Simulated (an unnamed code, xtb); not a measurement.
One start relaxed at several levels (xtb for GFN2-xTB, else the unnamed code in def2-TZVPD; correlated levels with the program's default frozen cores; the unnamed code runs restricted): [HO2]− (intended: bonds O1–O2, O2–H3), bond O2-H3 stretched by 0.5 A.

```xyz
3

O      0.0641     0.8466    -0.7932
O     -0.5767     0.0355     0.2300
H      0.5126    -0.8821     0.5630
```
Charge -1, spin multiplicity 1.

Bonds are judged by distance (1.2 times the sum of covalent radii, 1.32 for bridging hydrogen, 1.5 where pieces are held stiffly; atoms across a flat four-ring of two O, N, S or halogen bridges, and doubly bridged s-block atoms, are not joined).

```json
[
 {"level": "GFN2-xTB", "first stationary point": "minimum", "lowering from it (kcal/mol)": "0.0", "final structure": "same bonds", "point group": "Cs", "O–O bonds (Å)": "1.457", "O–H bonds (Å)": "0.963", "lowest mode (cm⁻¹)": "999", "rough cost (core-s, shared machine)": "-"},
 {"level": "HF", "first stationary point": "minimum", "lowering from it (kcal/mol)": "0.0", "final structure": "same bonds", "point group": "Cs", "O–O bonds (Å)": "1.456", "O–H bonds (Å)": "0.940", "lowest mode (cm⁻¹)": "920", "rough cost (core-s, shared machine)": "10"},
 {"level": "MP2", "first stationary point": "minimum", "lowering from it (kcal/mol)": "0.0", "final structure": "same bonds", "point group": "Cs", "O–O bonds (Å)": "1.494", "O–H bonds (Å)": "0.966", "lowest mode (cm⁻¹)": "861", "rough cost (core-s, shared machine)": "40"},
 {"level": "CCSD(T)", "first stationary point": "minimum", "lowering from it (kcal/mol)": "0.0", "final structure": "same bonds", "point group": "Cs", "O–O bonds (Å)": "1.526", "O–H bonds (Å)": "0.966", "lowest mode (cm⁻¹)": "752", "rough cost (core-s, shared machine)": "500"}
]
```

CCSD(T): The T1 diagnostic is 0.024, a warning sign for a single-reference method.
